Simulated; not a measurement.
`CCOc1ccccc1` + HBr → `Brc1ccccc1` + ethanol  (substitution at a C–O bond)

Computed with an electronic-structure code on PBE0-D4/def2-TZVP structures; ΔE is electronic, products minus reactants. CBS: MP2 limit from def2 TZ/QZ plus the TZ coupled-cluster correction, frozen cores. DFT in def2-TZVPP. For Br outer-core shells are correlated without core-valence functions, which leaves a few kJ/mol of doubt a bond. Scalar relativity is left out up to krypton. One conformer a species, not always the lowest.

```json
{"level": "BLYP-D4", "ΔE (kJ/mol)": "7.1"}
{"level": "r2SCAN0-D4", "ΔE (kJ/mol)": "10.8"}
{"level": "BLYP", "ΔE (kJ/mol)": "3.6"}
{"level": "SCS-MP2/def2-TZVPP", "ΔE (kJ/mol)": "-3.6"}
```

**Question.** What does CCSD(T)/CBS give? (Best estimate.)

**Answer.** The program gave: +2.0 kJ/mol. The listed levels differ from it by 5.1, 8.8, 1.6, -5.6 kJ/mol.

Largest T1 diagnostic among the species: 0.011.

At CCSD(T), def2-SVP lies +24.9 kJ/mol from the extrapolated value and def2-TZVPP +2.0 kJ/mol. Leaving LDA and LC-ωPBE aside and taking each functional with its dispersion term where it has one, the values, not all of them listed here, spread over 10.9 kJ/mol, from B2PLYP to CAM-B3LYP-D4. LDA lies +17.9 kJ/mol from PBE without D4. In def2-TZVPP, CCSD(T) changes the Hartree–Fock value by −5.7 kJ/mol (the triples alone add −0.5 kJ/mol) and MP2 changes it by −14.8 kJ/mol.

CCSD(T)/CBS has its own doubt, a few kJ/mol and more with outer-core shells, so smaller differences from it don't rank the levels.

Wall times of runs on species here (2 to 19 atoms): BLYP-D4/def2-TZVPP single point (4 runs), 0.44 to 2.3 s each on 2 threads, plus one NVIDIA H100 GPU for 2 of the runs; PBE0-D4/def2-TZVP vibrational analysis (3 runs), 3.5 s to 2.3 min each on 2 threads, plus one NVIDIA H100 GPU for one of the runs. The processor was AMD EPYC 7R13 (where recorded). Some hosts and some GPUs were shared, so the times are rough. The program was a development build.
